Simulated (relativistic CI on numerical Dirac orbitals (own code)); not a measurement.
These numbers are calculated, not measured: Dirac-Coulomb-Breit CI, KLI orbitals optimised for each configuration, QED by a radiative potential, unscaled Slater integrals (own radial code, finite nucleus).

The strongest absorption lines from the ground level of an ion, among the configurations computed and to levels below about 7230 eV (vacuum wavelength in nm, gf): 0.19962 (3.6), 0.24142 (0.7), 0.24155 (0.61), 0.24189 (0.51), 0.47326 (1.9), 0.47412 (0.47), 1.3826 (1.2), 1.3942 (0.72).

(1) Which ion is it?
A. Sg LXXXVIII
B. Nh XCV
C. Sg XC
D. Sg LXXXVI

## Answers

(1) A. Sg LXXXVIII has 19 electrons and the ground level 3s2 3p6 3d 2D_3/2; the strongest line goes to 3s2 3p6 4f 2F°_5/2. The pattern of lines fixes the number of electrons, and along that sequence the line energies rise steadily with the charge (about as its square where n changes within one kind of shell, about linearly where n is kept but much faster in heavy ions where fine structure, which grows about as Z⁴, sets the gap, and irregularly where shells cross), which fixes Z. Configurations outside the model, such as inner-shell arrays, can give stronger lines. At this charge energies of transitions that change n are usually good to better than 1 %, and those within a shell (Δn = 0) to a few per cent.

LS names give the leading component of a level, which can be under half, so a name can repeat, a term be missing and a line seem to break the LS rules.

Timing: the calculation behind this took 0.67 s on one thread of Intel Xeon Platinum 8375C (Ice Lake). The host was shared, so the time is rough.
